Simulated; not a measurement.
Reactions of `C#C[SiH](Cl)Cl`.

Calculated with an electronic-structure code (gas phase, PBE0-D4/def2-TZVP geometries, no zero-point term in ΔE). CBS: MP2 limit from def2 TZ/QZ plus the TZ coupled-cluster correction, frozen cores. This one scheme is used for every species. No spin–orbit coupling; open shells (•) take unrestricted orbitals. For Ga, Se outer-core shells are correlated without core-valence functions, which leaves a few kJ/mol of doubt a bond. Scalar relativity is left out up to krypton. One conformer a species, not always the lowest.

Problem. Order these by ΔE at CCSD(T)/CBS, lowest first. (Estimate.)
A. `C#C[SiH](Cl)Cl` + `[F][Ga]([F])[SeH]` → `C#C[Si](F)(Cl)Cl` + `[F][GaH][SeH]`
B. `C#C[SiH](Cl)Cl` + `S[SiH2]Cl` → `Cl[SiH2]S[SiH](Cl)Cl` + `C#C`
C. `C#C[SiH](Cl)Cl` + `OBN[SiH3]` → `[SiH3]N[SiH](Cl)Cl` + `C#CBO`
D. `C#C[SiH](Cl)Cl` + `[CH3][Al]([F])[F]` → `C#C[SiH](C)Cl` + `[F][Al]([F])[Cl]`
E. `C#C[SiH](Cl)Cl` + `[OH]`• → `C#C[Si](Cl)Cl`• + H₂O
F. `C#C[SiH](Cl)Cl` + `COC` → `CO[SiH](Cl)Cl` + `C#CC`
G. `C#C[SiH](Cl)Cl` + `O[SiH2][Se][SiH3]` → `O[SiH2][SiH](Cl)Cl` + `C#C[Se][SiH3]`

Solution. F (-141.7 kJ/mol), E (-118.2 kJ/mol), A (-69.4 kJ/mol), D (-56.3 kJ/mol), B (-28.2 kJ/mol), C (+26.3 kJ/mol), G (+159.9 kJ/mol).

Largest T1 diagnostic: 0.019, for `C#C[Si](Cl)Cl`•.

Wall times of runs on species here: PBE0-D4/def2-TZVP vibrational analysis (20 runs), 0.8 s to 4.8 min each. They ran on 2 to 4 threads of various AMD EPYC, Arm Neoverse and Intel Xeon processors (where recorded). Some shared hosts; development build.
